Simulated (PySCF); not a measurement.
A PySCF script (with the pyscf-properties extension) for the NMR shieldings of SMILES C(/CCOC)(C)=C\B(F)F, C6H11BF2O, on a GFN2-xTB geometry:

```python
import basis_set_exchange as bse
import numpy as np
from pyscf import gto, dft
from pyscf.prop import nmr

atoms = """
C     3.541066    0.719629   -0.180442
O     2.490280    0.531461    0.730317
C     1.261264    0.247288    0.105469
C     0.201028    0.061943    1.196127
C    -1.130160   -0.289316    0.595652
C    -1.374905   -1.749958    0.418932
C    -1.999494    0.672288    0.242790
B    -3.392048    0.530586   -0.393092
F    -4.021708   -0.604024   -0.664318
F    -4.098363    1.600884   -0.727108
H     3.342650    1.565517   -0.850661
H     4.430798    0.925102    0.410632
H     3.705948   -0.178170   -0.789861
H     1.350702   -0.666561   -0.504164
H     0.970989    1.071595   -0.565231
H     0.542500   -0.728985    1.864683
H     0.140166    0.991668    1.761945
H    -2.242562   -1.947819   -0.199097
H    -1.533379   -2.207081    1.396165
H    -0.500305   -2.223817   -0.023934
H    -1.693385    1.694711    0.433846
"""
names = dict.fromkeys(["C", "O", "B", "F", "H"], "pcSseg-1")
basis = {el: gto.basis.parse(bse.get_basis(n, elements=[el], fmt="nwchem")) for el, n in names.items()}
mol = gto.M(atom=atoms, basis=basis, charge=0, verbose=0)
mf = dft.RKS(mol, xc="PBE0")
mf.grids.level = 2
mf.grids.alignment = dft.numint.BLKSIZE   # the property module wants whole blocks of grid points
mf.conv_tol = 1e-9
mf.kernel()

calc = nmr.RKS(mf)   # GIAO
C = mf.mo_coeff
Co = C[:, mf.mo_occ > 0]
resp = mf.gen_response(singlet=True, hermi=2)
def vind(x):   # induced exchange potential for any number of trial vectors
    d = np.einsum("pi,xij,qj->xpq", C, 2 * x.reshape(-1, C.shape[1], Co.shape[1]), Co, optimize=True)
    return np.einsum("xpq,pi,qj->xij", resp(d - d.transpose(0, 2, 1)), C, Co, optimize=True).ravel()
mo1, _ = nmr.rhf.solve_mo1(calc, with_cphf=vind)
sigma = calc.kernel(mo1)
for i, s in enumerate(sigma):   # ppm
    w = np.linalg.eigvalsh((s + s.T) / 2)
    print("%2d %-2s iso %8.1f  s11 %8.1f  s22 %8.1f  s33 %8.1f" % (i, mol.atom_pure_symbol(i), w.mean(), *w))
```

Question: What does it print?

Answer: 
```
 0 C  iso    125.5  s11     94.7  s22     98.1  s33    183.7
 1 O  iso    306.6  s11    279.2  s22    309.1  s33    331.3
 2 C  iso    108.5  s11     74.1  s22     90.9  s33    160.5
 3 C  iso    139.3  s11    120.0  s22    130.3  s33    167.5
 4 C  iso      3.0  s11   -128.1  s22    -23.1  s33    160.3
 5 C  iso    161.8  s11    145.9  s22    156.6  s33    183.0
 6 C  iso     67.5  s11    -30.9  s22     80.3  s33    153.0
 7 B  iso     76.9  s11     61.1  s22     80.5  s33     89.0
 8 F  iso    261.2  s11    112.9  s22    297.2  s33    373.3
 9 F  iso    248.5  s11     99.8  s22    296.0  s33    349.7
10 H  iso     28.4  s11     24.7  s22     26.1  s33     34.3
11 H  iso     27.8  s11     23.9  s22     25.2  s33     34.3
12 H  iso     28.4  s11     24.7  s22     26.1  s33     34.3
13 H  iso     28.3  s11     24.7  s22     28.4  s33     31.8
14 H  iso     28.5  s11     24.9  s22     28.7  s33     31.9
15 H  iso     29.3  s11     26.1  s22     29.8  s33     32.1
16 H  iso     29.0  s11     25.5  s22     29.1  s33     32.5
17 H  iso     28.7  s11     23.1  s22     28.8  s33     34.3
18 H  iso     29.8  s11     26.3  s22     27.6  s33     35.4
19 H  iso     29.8  s11     25.4  s22     30.2  s33     34.0
20 H  iso     26.2  s11     23.6  s22     23.9  s33     31.1
```

These numbers come from an equivalent density-fitted implementation of the same equations, which agrees with the script to about 0.01 ppm for H and up to a few tenths of a ppm for heavy atoms, so last digits may differ.

Size and cost of the density-fitted run: 225 basis functions, 43 s wall time on 1 thread of an Arm Neoverse V1, shared host; peak memory 1 GiB.
